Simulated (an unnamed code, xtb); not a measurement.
## Ranking isomers of CH8OSiSn

7 gas-phase structures of CH8OSiSn, found in a search over its isomers (lower ones may exist). Each was relaxed with GFN2-xTB; where two conformers were screened, the lower at r2SCAN-D4/def2-SVP is listed:

A. `C[Si@H](O)[SnH3]`, a singlet
B. `CO[SiH2][SnH3]`, a singlet
C. `[CH3][SnH2][O][SiH3]`, a singlet
D. a singlet given by its coordinates
E. `C[SiH2][O][SnH3]`, a singlet
F. `[CH3][SnH2][SiH2]O`, a singlet
G. a singlet given by its coordinates

G (Å):

```xyz
12

C    -2.4889   -0.4534    0.2192
O    -0.5888   -0.5899   -1.8578
Si   -2.1982   -0.2674   -1.6336
Sn    1.3492   -1.3850   -0.3925
H    -1.8184    0.2009    0.7684
H    -2.2889   -1.4702    0.5464
H    -3.5091   -0.2090    0.4968
H    -2.9109   -1.2688   -2.4312
H    -2.4324    1.0861   -2.1341
H    -0.1321   -0.1136   -2.5460
H     0.9577   -0.0960    0.8235
H     2.2680   -0.1198   -1.3283
```

Close contacts (Å): C1–Si3 1.88, O2–Si3 1.66, O2–Sn4 2.56, C1–H5 1.09, C1–H6 1.09, C1–H7 1.09, O2–H10 0.95, Si3–H8 1.47, Si3–H9 1.46, Sn4–H11 1.81, Sn4–H12 1.82.

D (Å):

```xyz
12

C    -2.7380    0.0979    0.6511
O    -0.6179   -0.6436   -1.9098
Si    0.9817   -0.6199   -1.5335
Sn   -2.8129    0.6589   -1.5386
H    -2.2544   -0.8632    0.8159
H    -2.1984    0.8428    1.2372
H    -3.7434    0.0301    1.0638
H    -3.5323   -0.9746   -2.0235
H    -1.0490   -1.4926   -1.9879
H     1.6587   -1.4633   -2.5166
H     1.1662   -1.1318   -0.1791
H     1.2986    0.7934   -1.6630
```

Close contacts (Å): C1–Sn4 2.26, O2–Si3 1.64, O2–Sn4 2.58, C1–H5 1.09, C1–H6 1.09, C1–H7 1.09, O2–H9 0.96, Si3–H10 1.46, Si3–H11 1.46, Si3–H12 1.45, Sn4–H8 1.85.

**Question.** Make a reasoned guess at their ranking by r2SCAN-D4/def2-SVP single-point energy.

**Answer.** Calculated order at r2SCAN-D4/def2-SVP: E (0.000), A (0.121), C (0.224), G (0.322), F (0.412), D (0.747), B (1.056) eV.

Energies above the lowest of each column, in eV; the last columns are at B3LYP-D3(BJ)/def2-SVP geometries and were run for some of them only (a dash: not run or not comparable):

| structure | GFN2-xTB | HF/STO-3G | r2SCAN-D4/def2-SVP | B3LYP-D3(BJ)/def2-SVP | CCSD(T)/def2-SVP + ΔMP2/def2-TZVPP |
| --- | --- | --- | --- | --- | --- |
| E | 1.024 | 0.000 | 0.000 | 0.000 | 0.000 |
| A | 0.855 | 0.207 | 0.121 | 0.121 | 0.139 |
| C | 1.079 | 0.333 | 0.224 | 0.192 | – |
| G | 0.000 | 2.397 | 0.322 | – | – |
| F | 1.005 | 0.360 | 0.412 | – | – |
| D | 0.187 | 2.500 | 0.747 | – | – |
| B | 0.790 | 0.632 | 1.056 | – | – |

CCSD(T)/def2-SVP + ΔMP2/def2-TZVPP puts E lowest of those it was run on; GFN2-xTB picks G. Some further structures that were screened fall inside this span and aren't listed. Flexible structures stand in one conformer each, not always the lowest. Frequencies (B3LYP-D3(BJ)/def2-SVP) were run for A, E alone. The ΔMP2 step shifts differences by up to 0.145 eV, which makes them less sure. Atoms past krypton carry core potentials in the def2 sets, without spin–orbit terms. ΔMP2 is the change of the MP2 energy from the smaller to the larger basis.

Over these structures GFN2-xTB departs from r2SCAN-D4/def2-SVP by 0.580 eV on average once a common shift is removed. The r2SCAN-D4/def2-SVP energy: about 1.1 s on a shared host (unnamed code).

Hardware for the timed runs behind this: 2 threads of Intel Xeon Gold 6455B (Sapphire Rapids). The machines were shared with other jobs. The unnamed code was a development build.
